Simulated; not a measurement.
Species: the lutetium ion Lu3+. Configuration: [Xe] 4f14.

Calculated with a radial shooting solver on a logarithmic mesh with Libxc functionals: scalar-relativistic Kohn-Sham, PBE, spin-polarised, spherical densities, point nucleus.

Energy parts (eV):
| part | energy |
|---|---|
| total | -396248.19 |
| kinetic | 433041.68 |
| electron-nucleus | -974726.38 |
| Hartree | 153586.15 |
| exchange-correlation | -8149.64 |

Orbitals (lengths in bohr, moments of r in powers of bohr; r(90%) holds 90 % of the orbital's charge):
1s: occ. 2; eigenvalue (eV) -63273.29; r(90%) 0.0351
2s: occ. 2; eigenvalue (eV) -10792.65; r(90%) 0.127
2p: occ. 6; eigenvalue (eV) -9496.994; r(90%) 0.119
3s: occ. 2; eigenvalue (eV) -2466.334; r(90%) 0.312
3p: occ. 6; eigenvalue (eV) -2077.593; r(90%) 0.318
3d: occ. 10; eigenvalue (eV) -1611.265; r(90%) 0.299
4s: occ. 2; eigenvalue (eV) -512.2610; r(90%) 0.687
4p: occ. 6; eigenvalue (eV) -384.7522; r(90%) 0.739
4d: occ. 10; eigenvalue (eV) -218.5150; r(90%) 0.823
5s: occ. 2; eigenvalue (eV) -87.7061; r(90%) 1.68
5p: occ. 6; eigenvalue (eV) -57.9624; r(90%) 2.01
4f: occ. 14; eigenvalue (eV) -36.2055; r(90%) 1.23
5d: occ. 0; eigenvalue (eV) -25.0879; r(90%) 3.10
6s: occ. 0; eigenvalue (eV) -24.5307; r(90%) 4.05

The highest occupied level is 4f at -36.205 eV. The density falls to 0.001 e/bohr^3 at r = 3.06 bohr.

Time and hardware: the run behind this took 0.46 s on one thread (processor not recorded).
